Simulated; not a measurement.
The numbers below are computed, except where a source is named.
Ar III, configuration [Ne] 3s1 3p4 4f1 (not the ground configuration). Level of theory: Dirac Kohn-Sham, exchange-only B88, spin-unpolarised, spherical densities, point nucleus; open shells fill j = l - 1/2 first (a radial shooting solver on a logarithmic mesh with Libxc functionals).

X-ray form factor f0, the Fourier transform of the density (f0(0) = 16):

sin(theta)/lambda (1/angstrom),f0 (electrons)
0.05,15.253
0.1,14.139
0.15,13.189
0.2,12.170
0.25,11.128
0.3,10.171
0.4,8.673
0.5,7.652
0.6,6.892
0.8,5.605
1,4.427
1.25,3.237
1.5,2.429
2,1.622

Timing: the run behind this took 0.09 s of wall time on one thread (processor not recorded).
